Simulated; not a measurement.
Po LXVI, 19 electrons, occupied as [Ar] 3d1.

All-electron calculation, scalar-relativistic Kohn-Sham, LB94 model potential, spin-polarised, spherical densities, finite nucleus; open shells are filled with parallel spins first (spin-orbit coupling, left out, can overturn this in heavy ions); Fermi nuclear charge, rms radius 5.5628 fm. Program: a radial shooting solver on a logarithmic mesh with Libxc functionals.

Energy parts (eV):
kinetic: 557831.52
electron-nucleus: -1079050.56
Hartree: 50671.98
(The LB94 potential has no energy functional, so no total or exchange-correlation energy is given.)

Orbitals (lengths in bohr, moments of r in powers of bohr; r(90%) holds 90 % of the orbital's charge):
orbital,occ.,eigenvalue (eV),<r^2>,r(90%),<r>,<r^4>
1s down,1,-98665.71,0.0003346,0.0285,0.01552,3.116e-07
1s up,1,-98665.51,0.0003346,0.0285,0.01552,3.116e-07
2s down,1,-21947.29,0.004977,0.101,0.06481,0.00004273
2s up,1,-21947.09,0.004980,0.101,0.06483,0.00004278
2p down,3,-19493.43,0.004252,0.0961,0.05902,0.00003554
2p up,3,-19493.09,0.004254,0.0962,0.05904,0.00003559
3s up,1,-8543.895,0.02903,0.232,0.1595,0.001241
3s down,1,-8535.030,0.02905,0.233,0.1596,0.001243
3p up,3,-7833.449,0.02931,0.236,0.1592,0.001307
3p down,3,-7824.724,0.02934,0.236,0.1593,0.001310
3d up,1,-7257.410,0.02306,0.216,0.1413,0.0008835
3d down,0,-7249.159,0.02307,0.216,0.1413,0.0008844

The highest occupied level is 3d up at -7257.4 eV. The density falls to 0.001 e/bohr^3 at r = 0.51 bohr. The electron density at the nucleus is 3.479e+06 e/bohr^3 (large components only).

Time and hardware: the calculation behind this took 0.1 s (wall time) on one thread (processor not recorded).
